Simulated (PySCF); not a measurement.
ClTl, singlet, geometry from GFN2-xTB (such geometries of metal compounds can be far from the true shape) (core potentials on Tl).

PySCF was given this input:
```python
from pyscf import gto, scf, dft

mol = gto.Mole()
mol.atom = '''
    Tl   -0.000000   -0.000000   -0.449804
    Cl    0.000000    0.000000    2.143186
'''
mol.basis = 'def2-svp'
mol.ecp = {'Tl': 'def2-svp'}
mol.charge = 0
mol.spin = 0
mol.verbose = 4
mol.build()

mf = dft.RKS(mol)
mf.xc = 'pbe0'
mf = mf.density_fit(auxbasis='def2-universal-jkfit')
mf.kernel()
```

Q: Estimate the HOMO energy that DF-PBE0/def2-SVP (PySCF) returns for this input.

A: -7.26 eV

Q: What is the computed HOMO-LUMO gap (DF-PBE0/def2-SVP)?

A: 5.51 eV

Q: Estimate the number of basis functions that DF-PBE0/def2-SVP returns for this input.

A: 44

Q: Predict the total energy from DF-PBE0/def2-SVP.

A: -632.4920 Eh

Q: Predict the Mulliken (on the basis functions themselves) charges in atom order from DF-PBE0/def2-SVP.

A: Tl1 0.43, Cl2 -0.43
